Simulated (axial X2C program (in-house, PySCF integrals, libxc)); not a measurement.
Ω levels of MdO⁺ from open-shell CI on f12 s0

Calculated with an axial X2C code built on PySCF integrals: two-component X2C with atomic mean-field Coulomb and Gaunt terms, basis Md dyall-v3z, O dyall-v3z (cores contracted in-house). Orbitals come from Hartree–Fock averaged over the configuration Md f12 s0; CI then distributes these electrons over the f, s shells of Md.

R = 1.785 Å (near the minimum of the configuration average).

Active spinors (ω > 0):

| shell | ω | ε (eV) | character |
| --- | --- | --- | --- |
| f | 5/2 | -23.45 | 100% Md f |
| f | 3/2 | -22.95 | 98% Md f |
| f | 1/2 | -21.77 | 90% Md f, 6% O p, 3% Md d |
| f | 7/2 | -21.18 | 100% Md f |
| f | 5/2 | -20.96 | 100% Md f |
| f | 3/2 | -20.22 | 95% Md f |
| f | 1/2 | -19.61 | 90% Md f, 4% Md d, 4% O p |
| s | 1/2 | -6.13 | 79% Md s, 10% Md d, 8% Md p |

Lowest levels of this model:

```tsv
Ω	energy (cm⁻¹)	g∥	configuration
0	0	0.00	100% f12
1	118	2.36	100% f12
2	508	4.74	100% f12
3	1284	7.10	100% f12
4	2424	9.44	100% f12
5	4320	11.74	100% f12
3	5860	6.74	100% f12
4	6169	9.37	100% f12
2	6756	4.49	100% f12
6	7412	13.96	100% f12
1	8091	2.21	100% f12
0	8365	0.00	100% f12
0	14808	0.00	100% f12
2	14984	4.05	100% f12
1	15117	2.07	100% f12
2	16573	3.82	100% f12
3	16832	6.22	100% f12
```

g∥ is the magnitude of 2⟨Lz + ge Sz⟩ for the +Ω component.

This point took 2 s on 1 thread of Arm Neoverse V1 (shared host).

There is no dynamic correlation: spin–orbit spacings and, for f shells, spacings inside one term are the most reliable numbers, splittings between terms come out too wide, and energies between configurations are not reliable, so the lowest level need not be the ground state of the molecule. At most 4 roots were kept for each Ω > 0 (twice that for Ω = 0) within 2.2 eV of the lowest, so higher up levels can be missing between those listed; levels with Ω > 0 are doubly degenerate and listed once, Ω = 0 levels singly. States that fill the shells left empty in the average are placed too high.
